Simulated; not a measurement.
Input:

Input:
```yaml
crystal:
  periodic: [false, false, false]
  atoms:
    - {symbol: C, position_ang: [1.57040445, -0.04344652, -0.03036290]}
    - {symbol: C, position_ang: [0.10254150, 0.01244007, 0.02963912]}
    - {symbol: C, position_ang: [-0.99963939, 0.60743053, 0.41802307]}
    - {symbol: C, position_ang: [-1.14161655, -0.63894360, -0.32741303]}
    - {symbol: H, position_ang: [1.92022337, -0.98806657, 0.39556240]}
    - {symbol: H, position_ang: [1.90552433, -0.02517291, -1.07068165]}
    - {symbol: H, position_ang: [2.03366708, 0.78345207, 0.50775717]}
    - {symbol: H, position_ang: [-1.47187100, 1.42186046, 0.93870261]}
    - {symbol: H, position_ang: [-1.57768374, -0.81695595, -1.31065798]}
basis:
  gaussian:
    orbitals: def2-TZVP
hamiltonian:
  xc: b3lyp
  dispersion: d3bj
magnetization: {spin_polarized: true, initial_magnetization: 1}
phonons: {temperatures: {t_min: 298.15, t_max: 298.15, t_step: 100}}
```

Problem. Which total energy does the run end on?

Solution. -155.34922 Eh (B3LYP-D3(BJ)/def2-TZVP). The basis has 154 functions.

It need not be the lowest isomer of its formula.
